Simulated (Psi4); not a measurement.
Someone meant to run CCSD/STO-3G run with Psi4 on C₄H₃S, charge -1, singlet, at a GFN2-xTB geometry (a gas-phase anion, which may not be bound at this level).

Input for Psi4:
```
memory 2 GB

molecule mol {
-1 3
S    -0.000828    0.052673    1.184693
C    -0.014587    1.382577   -0.007520
C     0.012791   -1.212093   -0.003802
C    -0.007513    0.738672   -1.228508
C     0.007464   -0.680177   -1.251335
H     0.023606   -2.243764    0.307910
H    -0.013331    1.310268   -2.157988
H     0.014035   -1.283140   -2.158023
}

set {
  basis sto-3g
  reference uhf
}

energy('ccsd')
print_variables()
```

The log (banner, timings and long lists left out):

```
   => Loading Basis Set <=

    Name: STO-3G
    Role: ORBITAL
    Keyword: BASIS

         ---------------------------------------------------------
                                   SCF
               by Justin Turney, Rob Parrish, Andy Simmonett
                          and Daniel G. A. Smith
                              UHF Reference
         ---------------------------------------------------------

  ==> Geometry <==

    Molecular point group: c1
    Full point group: C1

    Geometry (in Angstrom), charge = -1, multiplicity = 3:

       Center              X                  Y                   Z               Mass
    ------------   -----------------  -----------------  -----------------  -----------------
         S           -0.000537470574     0.026191679549     1.137176662395    31.972071174400
         C           -0.014296470574     1.356095679549    -0.055036337605    12.000000000000
         C            0.013081529426    -1.238574320451    -0.051318337605    12.000000000000
         C           -0.007222470574     0.712190679549    -1.276024337605    12.000000000000
         C            0.007754529426    -0.706658320451    -1.298851337605    12.000000000000
         H            0.023896529426    -2.270245320451     0.260393662395     1.007825032230
         H           -0.013040470574     1.283786679549    -2.205504337605     1.007825032230
         H            0.014325529426    -1.309621320451    -2.205539337605     1.007825032230

  Running in c1 symmetry.

  Rotational constants: A =      0.27562  B =      0.18510  C =      0.11073 [cm^-1]
  Rotational constants: A =   8262.78834  B =   5549.06985  C =   3319.66843 [MHz]
  Nuclear repulsion =  191.155591610779908

  Charge       = -1
  Multiplicity = 3
  Electrons    = 44
  Nalpha       = 23
  Nbeta        = 21

  ==> Algorithm <==

  SCF Algorithm Type is PK.
  DIIS enabled.
  MOM disabled.
  Fractional occupation disabled.
  Guess Type is SAD.
  Energy threshold   = 1.00e-08
  Density threshold  = 1.00e-08
  Integral threshold = 1.00e-12

  ==> Primary Basis <==

  Basis Set: STO-3G
    Blend: STO-3G
    Number of shells: 20
    Number of basis functions: 32
    Number of Cartesian functions: 32
    Spherical Harmonics?: true
    Max angular momentum: 1

  ==> Integral Setup <==

  Using in-core PK algorithm.
   Calculation information:
      Number of atoms:                   8
      Number of AO shells:              20
      Number of primitives:             60
[...]
  @UHF Final Energy:  -544.20611360792225
    Total Energy =                       -544.2061136079221342
[...]
             15   0        -0.0110900230
             14   3         0.0069387557
             12   0         0.0064130812

    Largest TIJAB Amplitudes:
     22  19   1   0        -0.0256115737
     22  18   2   0         0.0252712600
     22  17   7   0        -0.0168221092
     22  17   1   0        -0.0136602759
     22  16   7   0        -0.0133630902
     21  17   7   0         0.0131066933
     22  18   4   0         0.0123501635
     22  16   1   0        -0.0115931301
     22  17   4   0         0.0112712673
     21  18   2   0        -0.0108631196

    Largest Tijab Amplitudes:
     20  19   2   1         0.0336778032
     20  18   3   1        -0.0247506294
     19  17   3   1         0.0221785092
     20  17   4   1         0.0189328774
     20  17   1   0        -0.0174653555
     19  18   4   1        -0.0156287140
     20  14   1   0         0.0146723868
     20  13   8   2        -0.0137419212
     20  17   7   1         0.0123273926
     20  15   8   1        -0.0121534475

    Largest TIjAb Amplitudes:
     20  20   0   2        -0.0824716874
     22  20   0   1        -0.0753338094
     15  20   0   1         0.0593728248
     22  19   0   2        -0.0546305445
     20  16   0   1        -0.0456326074
     21  19   0   2         0.0416718895
     21  16   0   2        -0.0392550091
     19  20   1   1         0.0372667684
     15  16   0   2         0.0371493059
     19  18   1   3        -0.0359680743

    SCF energy       (wfn)                    = -544.206113607922248
    Reference energy (file100)                = -544.206113607922248

    Opposite-spin MP2 correlation energy      =   -0.160936929047362
    Same-spin MP2 correlation energy          =   -0.039398898251613
    Singles MP2 correlation energy            =   -0.000000000000000
    MP2 correlation energy                    =   -0.200335827298975
      * MP2 total energy                      = -544.406449435221248

    Opposite-spin CCSD correlation energy     =   -0.218611020664833
    Same-spin CCSD correlation energy         =   -0.038486997338390
    Singles CCSD correlation energy           =    0.000000000000000
    CCSD correlation energy                   =   -0.257098018003223
      * CCSD total energy                     = -544.463211625925510

  Variable Map:
  ----------------------------------------------------------------------------
[...]
  Array Variable Map:
  ----------------------------------------------------------------------------
[...]
[...]
```

**Question.** Diagnose this run.

**Answer.** The multiplicity was typed as 3. The run ends without an error, but with the wrong result: -544.46321 Eh against -544.59253 Eh for the correct input (81.2 kcal/mol). Mend: -1 1.
```diff
 molecule mol {
--1 3
+-1 1
   basis sto-3g
-  reference uhf
+  reference rhf
 }
```
